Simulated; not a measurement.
Initial-state core-level shifts of the uranium ion U+ when its valence configuration changes from [Rn] 5f3 7s2. Method: scalar-relativistic Kohn-Sham, r2SCAN, spin-polarised, spherical densities, finite nucleus; open shells are filled with parallel spins first (spin-orbit coupling, left out, can overturn this in heavy ions); meta-GGA in the generalised Kohn-Sham scheme; Fermi nuclear charge, rms radius 5.8571 fm; computed with a radial shooting solver on a logarithmic mesh with Libxc functionals. Shifts are changes of the shell-averaged eigenvalues in eV (positive: less bound); the change of the density at the nucleus, which sets a Mossbauer isomer shift, is in e/bohr^3, on a base of 6.763e+06.

[
 {"valence": "5f3 6d1 7s1", "2p": "+1.558", "3p": "+1.522", "4s": "+1.519", "4p": "+1.520", "density at nucleus": "-189.6"},
 {"valence": "5f2.5 6d0.5 7s2", "2p": "-2.463", "3p": "-2.641", "4s": "-2.618", "4p": "-2.612", "density at nucleus": "+64.9"},
 {"valence": "5f1 6d3 7s1", "2p": "-8.294", "3p": "-9.106", "4s": "-8.994", "4p": "-8.960", "density at nucleus": "+42.0"},
 {"valence": "5f3 6d0.5 7s1.5", "2p": "+0.746", "3p": "+0.728", "4s": "+0.726", "4p": "+0.727", "density at nucleus": "-101.5"},
 {"valence": "5f1 6d2 7s1 7p1", "2p": "-11.445", "3p": "-12.243", "4s": "-12.118", "4p": "-12.084", "density at nucleus": "+60.6"},
 {"valence": "5f4 6d0.5 7s0.5", "2p": "+6.339", "3p": "+6.582", "4s": "+6.555", "4p": "+6.549", "density at nucleus": "-372.0"},
 {"valence": "5f4 7s1", "2p": "+5.833", "3p": "+6.092", "4s": "+6.065", "4p": "+6.058", "density at nucleus": "-288.1"},
 {"valence": "5f2 7s2 7p1", "2p": "-8.045", "3p": "-8.386", "4s": "-8.323", "4p": "-8.309", "density at nucleus": "+174.6"},
 {"valence": "5f3 7p2", "2p": "-2.415", "3p": "-2.413", "4s": "-2.414", "4p": "-2.413", "density at nucleus": "-367.6"}
]

Cost: 10 timed runs behind this took 0.37 to 0.44 s of wall time each (median 0.41 s), on one thread (processor not recorded).
